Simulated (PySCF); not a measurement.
Hexafluoroacetylacetone, C₅H₂F₆O₂, as an open enol: the OH lies trans to the carbonyl group across the C=C bond, so the O–H···O hydrogen bond of the usual chelated enol is absent. Atoms are numbered in the order given.

```xyz
15

O     -2.1820     0.2989    -1.7651
C     -1.3517     0.1282    -0.7473
C     -0.0043     0.1384    -0.8639
C      0.9622    -0.0452     0.2171
O      0.7323    -0.2391     1.3828
C      2.4305     0.0309    -0.2631
F      2.6691     1.2221    -0.8226
F      2.6589    -0.9018    -1.1942
F      3.2726    -0.1473     0.7320
C     -2.1254    -0.0791     0.5608
F     -1.8287     0.8692     1.4369
F     -1.8509    -1.2645     1.0851
F     -3.4316    -0.0270     0.3276
H     -1.6816     0.4272    -2.5821
H      0.4065     0.2990    -1.8656
```

Coordinates come from a PBE0-D3(BJ)/def2-SVP optimisation. The values are those of a single conformer.

These are B3LYP/def2-SVP (PySCF) values and carry that method's errors.

ESP charges are fitted to the potential on shells at 1.4 to 2.0 van der Waals radii. Atomic charges (e):

| atom | ESP fit | IAO | meta-Löwdin | Mulliken |
|---|---|---|---|---|
| O1 | [?] | -0.40 | -0.37 | -0.13 |
| C2 | 0.46 | 0.23 | 0.24 | 0.00 |
| C3 | [?] | -0.29 | -0.24 | -0.08 |
| C4 | [?] | 0.31 | 0.31 | 0.02 |
| O5 | -0.42 | -0.37 | -0.37 | -0.16 |
| C6 | 0.53 | 0.77 | 0.72 | 0.51 |
| F7 | [?] | -0.28 | -0.26 | -0.17 |
| F8 | [?] | -0.28 | -0.26 | -0.17 |
| F9 | [?] | -0.25 | -0.23 | -0.13 |
| C10 | 0.45 | 0.81 | 0.75 | 0.55 |
| F11 | [?] | -0.26 | -0.24 | -0.14 |
| F12 | [?] | -0.26 | -0.24 | -0.14 |
| F13 | [?] | -0.26 | -0.25 | -0.14 |
| H14 | 0.45 | 0.37 | 0.34 | 0.19 |
| H15 | 0.19 | 0.15 | 0.11 | 0.01 |

Question: What belongs in the gaps? (The exact figures need the calculation; the answer reports its results.)

Answer: 
- O1, ESP fit: -0.51
- C3, ESP fit: -0.67
- C4, ESP fit: 0.52
- F7, ESP fit: -0.19
- F8, ESP fit: -0.19
- F9, ESP fit: -0.18
- F11, ESP fit: -0.14
- F12, ESP fit: -0.14
- F13, ESP fit: -0.15

Computed Mayer and Wiberg (Löwdin basis) orders of the bonds:
```json
[
 {"bond": "O1–C2", "Mayer": "1.29", "Wiberg": "1.39"},
 {"bond": "C2–C3", "Mayer": "1.66", "Wiberg": "1.70"},
 {"bond": "C3–C4", "Mayer": "1.01", "Wiberg": "1.14"},
 {"bond": "C4–O5", "Mayer": "2.14", "Wiberg": "2.25"},
 {"bond": "C4–C6", "Mayer": "0.87", "Wiberg": "0.95"},
 {"bond": "C6–F7", "Mayer": "1.13", "Wiberg": "1.31"},
 {"bond": "C6–F8", "Mayer": "1.13", "Wiberg": "1.31"},
 {"bond": "C6–F9", "Mayer": "1.20", "Wiberg": "1.38"},
 {"bond": "C2–C10", "Mayer": "0.90", "Wiberg": "0.97"},
 {"bond": "C10–F11", "Mayer": "1.17", "Wiberg": "1.35"},
 {"bond": "C10–F12", "Mayer": "1.17", "Wiberg": "1.35"},
 {"bond": "C10–F13", "Mayer": "1.18", "Wiberg": "1.34"},
 {"bond": "O1–H14", "Mayer": "0.95", "Wiberg": "1.08"},
 {"bond": "C3–H15", "Mayer": "0.94", "Wiberg": "0.91"}
]
```
